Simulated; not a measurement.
TiCpF3 (C5H5F3Ti). Total charge 0; singlet. Geometry r2SCAN-D4/def2-SVP, basis def2-TZVP.

| atom | x (Å) | y (Å) | z (Å) |
| --- | --- | --- | --- |
| Ti1 | 0.339 | 1.180 | 0.400 |
| C2 | -1.335 | -0.310 | -0.391 |
| C3 | -0.801 | -0.874 | 0.798 |
| C4 | 0.563 | -1.184 | 0.562 |
| C5 | 0.870 | -0.822 | -0.779 |
| C6 | -0.302 | -0.286 | -1.368 |
| H7 | -2.345 | 0.082 | -0.518 |
| H8 | -1.326 | -0.977 | 1.748 |
| H9 | 1.270 | -1.577 | 1.295 |
| H10 | 1.854 | -0.886 | -1.246 |
| H11 | -0.380 | 0.141 | -2.368 |
| F12 | 2.060 | 1.358 | 0.699 |
| F13 | -0.419 | 1.690 | 1.901 |
| F14 | -0.046 | 2.465 | -0.734 |

```tsv
run	HOMO (eV)	LUMO (eV)
A	-7.94	-2.04
B	-7.02	-2.98
C	-7.02	-3.36
D	-6.79	-3.04
```

Q: The runs used LDA (SPW92), PBE, PBE0, r2SCAN. Estimate which is which.

A: A PBE0 (25 % exact exchange); B r2SCAN (0 % exact exchange); C LDA (SPW92) (0 % exact exchange); D PBE (0 % exact exchange). Exact exchange lowers occupied and raises empty levels; among semilocal functionals meta-GGAs tend to open the gap a little, and such runs are hard to tell apart. The gap grows from 3.67 eV (LDA (SPW92)) to 5.89 eV (PBE0).

Timing: 4 timed runs behind this (inputs of 14 atoms) took 3.6 to 15 s of wall time each, on 4 threads of Arm Neoverse V2. Of these: r2SCAN-D4/def2-TZVP single point, 15 s. Launch command: `dft run in.yaml --threads 4 --pin off --events-out ev --progress --plain --max-ram 4787MiB`. The hosts were shared with other jobs. The program was a development build.
